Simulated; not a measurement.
All-electron atom: I I in [Kr] 4d8 5s2 5p5 5d2 (not the ground configuration). Calculated with a radial shooting solver on a logarithmic mesh with Libxc functionals: scalar-relativistic Kohn-Sham, exchange-only LDA, spin-polarised, spherical densities, finite nucleus; open shells are filled with parallel spins first (spin-orbit coupling, left out, can overturn this in heavy ions); Fermi nuclear charge, rms radius 4.75 fm.

Local quantities along the radius. ELF = 1/(1 + alpha^2) is the electron localisation function; alpha = (tau - tau_W)/tau_unif compares the Pauli kinetic energy density with that of the uniform gas (summed over spins); 4 pi r^2 rho is in e/bohr. tau is taken from the large components.

r (bohr)	ELF	alpha	4 pi r^2 rho
0.002129	0.999	0.02521	6.961
0.002498	0.999	0.02631	8.991
0.002955	0.999	0.02789	11.68
0.003468	0.999	0.02992	14.85
0.00407	0.999	0.03262	18.71
0.004776	0.999	0.03621	23.32
0.005604	0.998	0.04104	28.69
0.00663	0.998	0.04801	35.09
0.00778	0.997	0.05731	41.75
0.00913	0.995	0.07056	48.65
0.01071	0.992	0.08994	55.37
0.01267	0.986	0.1210	61.59
0.01487	0.973	0.1677	66.06
0.01745	0.944	0.2428	68.52
0.02048	0.882	0.3656	68.67
0.02404	0.759	0.5635	66.73
0.02843	0.567	0.8746	63.41
0.03337	0.400	1.224	60.67
0.03916	0.323	1.449	60.22
0.04595	0.347	1.373	63.52
0.05436	0.471	1.060	71.05
0.06379	0.624	0.7768	80.09
0.07485	0.727	0.6122	87.26
0.08784	0.751	0.5751	88.82
0.1031	0.684	0.6800	83.37
0.1219	0.505	0.9903	72.96
0.1431	0.345	1.377	64.67
0.1679	0.338	1.399	63.26
0.1971	0.492	1.015	68.61
0.2331	0.685	0.6787	74.39
0.2736	0.763	0.5569	71.64
0.321	0.721	0.6226	58.35
0.3767	0.489	1.022	40.59
0.4421	0.224	1.863	27.74
0.523	0.259	1.690	24.21
0.6137	0.572	0.8645	26.32
0.7202	0.749	0.5787	26.72
0.8452	0.724	0.6171	22.41
0.9998	0.530	0.9407	15.31
1.173	0.300	1.528	9.859
1.377	0.259	1.691	7.071
1.616	0.452	1.100	5.960
1.896	0.683	0.6812	5.101
2.243	0.726	0.6141	3.845
2.632	0.604	0.8104	2.538
3.089	0.374	1.294	1.495
3.625	0.194	2.036	0.8449
4.288	0.122	2.686	0.4902
5.032	0.102	2.964	0.3188
5.905	0.088	3.221	0.2135
6.929	0.066	3.761	0.1361
8.132	0.041	4.831	0.07815
9.619	0.020	7.017	0.03756
11.29	0.008	11.25	0.01576
13.25	0.002	20.49	0.005463
15.55	0.001	43.06	0.001528
18.39	0.000	111.6	0.0003096

On this mesh the ELF has minima near r = 0.039, 0.17, 0.44, 1.4 bohr, which separate the shells, and maxima near 0.0011 (1.00), 0.088 (0.75), 0.27 (0.76), 0.72 (0.75), 2.2 (0.73).

The run behind this took 0.24 s of wall time on one thread of Arm Neoverse V2. The host was shared with other jobs, which can slow a run.
